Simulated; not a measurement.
Values are calculated unless marked as measured or tabulated.
All-electron atom: Fr+ in [Rn]. Level of theory: scalar-relativistic Kohn-Sham, exchange-only r2SCAN, spin-unpolarised, spherical densities, finite nucleus; meta-GGA in the generalised Kohn-Sham scheme; Fermi nuclear charge, rms radius 5.6951 fm (a radial shooting solver on a logarithmic mesh with Libxc functionals).

Local quantities along the radius. ELF = 1/(1 + alpha^2) is the electron localisation function; alpha = (tau - tau_W)/tau_unif compares the Pauli kinetic energy density with that of the uniform gas; s = |grad rho|/(2 (3 pi^2)^(1/3) rho^(4/3)) is the reduced gradient. tau is taken from the large components.

r (bohr)	ELF	alpha	s
0.0007735	1.000	0.02015	1.053
0.0009005	1.000	0.02107	0.9711
0.001048	1.000	0.02219	0.9004
0.00122	0.999	0.02358	0.8395
0.001409	0.999	0.02519	0.7902
0.001641	0.999	0.02730	0.7462
0.00191	0.999	0.02996	0.7099
0.002224	0.999	0.03333	0.6807
0.002568	0.999	0.03742	0.6593
0.00299	0.998	0.04301	0.6429
0.003481	0.997	0.05046	0.6327
0.00402	0.996	0.05993	0.6287
0.004679	0.995	0.07367	0.6304
0.005448	0.991	0.09318	0.6382
0.006342	0.985	0.1216	0.6519
0.007324	0.975	0.1613	0.6700
0.008527	0.952	0.2249	0.6932
0.009926	0.905	0.3236	0.7174
0.01156	0.815	0.4761	0.7359
0.01335	0.679	0.6877	0.7371
0.01554	0.510	0.9793	0.7043
0.01809	0.382	1.271	0.6220
0.02106	0.334	1.411	0.4977
0.02432	0.367	1.313	0.3792
0.02831	0.475	1.052	0.2989
0.03296	0.611	0.7980	0.2812
0.03806	0.707	0.6440	0.3095
0.04431	0.743	0.5875	0.3668
0.05158	0.704	0.6477	0.4316
0.06005	0.580	0.8514	0.4748
0.06935	0.427	1.159	0.4538
0.08074	0.349	1.367	0.3453
0.09399	0.415	1.187	0.2298
0.1094	0.576	0.8572	0.2087
0.1264	0.691	0.6693	0.2702
0.1471	0.698	0.6580	0.3755
0.1713	0.557	0.8918	0.4676
0.1978	0.351	1.359	0.4441
0.2303	0.305	1.510	0.2573
0.2681	0.484	1.032	0.1494
0.3121	0.672	0.6981	0.2084
0.3604	0.719	0.6259	0.3285
0.4195	0.639	0.7522	0.4700
0.4884	0.444	1.119	0.5639
0.5686	0.312	1.485	0.4961
0.6567	0.395	1.238	0.3590
0.7645	0.598	0.8203	0.3504
0.89	0.668	0.7057	0.4561
1.036	0.583	0.8450	0.5887
1.197	0.430	1.151	0.6697
1.393	0.343	1.385	0.6403
1.622	0.432	1.147	0.5656
1.873	0.618	0.7865	0.5851
2.18	0.745	0.5857	0.7227
2.538	0.764	0.5555	0.9693
2.955	0.694	0.6646	1.361
3.412	0.531	0.9389	1.962
3.973	0.282	1.597	3.045
4.625	0.091	3.165	5.046
5.384	0.018	7.388	9.038
6.218	0.003	19.60	17.09
7.239	0.000	67.99	37.14

On this mesh the ELF has minima near r = 0.021, 0.081, 0.23, 0.57, 1.4 bohr, which separate the shells, and maxima near 0.044 (0.74), 0.15 (0.70), 0.36 (0.72), 0.89 (0.67), 2.5 (0.76).

Self-consistent cycle (total energy in hartree, residual of the potential): 1: -24234.92055, 1e+01; 2: -24243.19865, 6e+00; 3: -24245.48313, 1e+00; 4: -24245.77994, 2e-01; 5: -24245.78894, 3e-02; 6: -24245.80319, 7e-03; 7: -24245.80331, 3e-04; 8: -24245.80330, 2e-04; 9: -24245.80330, 1e-05; 10: -24245.80330, 6e-06.

Run time: the calculation behind this took 0.14 s of wall time on one thread (processor not recorded).
